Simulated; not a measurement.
Results of a calculation; reference values are marked as such.
Species: Cd XV. Configuration: [Ar] 3d10 4s2 4p3 4f1 (not the ground configuration). Level of theory: scalar-relativistic Kohn-Sham, LDA (Slater exchange, Perdew-Wang correlation), spin-polarised, spherical densities, finite nucleus; open shells are filled with parallel spins first (spin-orbit coupling, left out, can overturn this in heavy ions); Fermi nuclear charge, rms radius 4.6087 fm (a radial shooting solver on a logarithmic mesh with Libxc functionals).

X-ray form factor f0, the Fourier transform of the density (f0(0) = 34):

sin(theta)/lambda (1/angstrom),f0 (electrons)
0.05,33.865
0.1,33.467
0.15,32.828
0.2,31.981
0.25,30.967
0.3,29.830
0.4,27.362
0.5,24.875
0.6,22.556
0.8,18.649
1,15.550
1.25,12.396
1.5,9.900
2,6.831

The run behind this took 0.13 s of wall time on one thread (processor not recorded).
